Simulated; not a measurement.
The numbers below are computed, except where a source is named.
Effect of the nuclear size on neutral thorium, [Rn] 6d2 7s2. Level of theory: Dirac Kohn-Sham, relativistic LDA (MacDonald-Vosko exchange, VWN5 correlation), spin-unpolarised, spherical densities, finite nucleus; open shells are shared between the two j in proportion to 2j + 1; Fermi nuclear charge, rms radius 5.7848 fm (a radial shooting solver on a logarithmic mesh with Libxc functionals). The rms radius is varied about that value; shifts are against it.

rms radius (fm)  total energy shift (eV)  density at nucleus (e/bohr^3)  1s1/2 shift (meV)  2s1/2 shift (meV)  6s1/2 shift (meV)  6p1/2 shift (meV)  7s1/2 shift (meV)  6d5/2 shift (meV)  7p1/2 (empty) shift (meV)
4.8939                             -85.1                      5.608e+06             -32900              -5430              -15.1               1.31              -1.34               1.24                      0.503
5.5013                             -27.8                      5.267e+06             -10800              -1770              -4.92              0.426             -0.438              0.404                      0.164
5.7848                                 0                      5.126e+06              0.000              0.000              0.000              0.000              0.000              0.000                      0.000
6.2707                              49.1                      4.909e+06              19000               3130               8.70             -0.751              0.774             -0.713                     -0.290
7.2079                               149                      4.553e+06              57600               9490               26.3              -2.27               2.35              -2.16                     -0.878

Slopes of the eigenvalues against <r^2> in GHz/fm^2, as finite differences over the two radii next to the reference (eigenvalue slopes, not the field-shift constants of lines): 1s1/2 795000, 2s1/2 131000, 6s1/2 364, 6p1/2 -31.4, 7s1/2 32.4, 6d5/2 -29.8, 7p1/2 (empty) -12.1.

Time and hardware: 5 timed runs behind this took 0.26 s of wall time each, on one thread (processor not recorded).
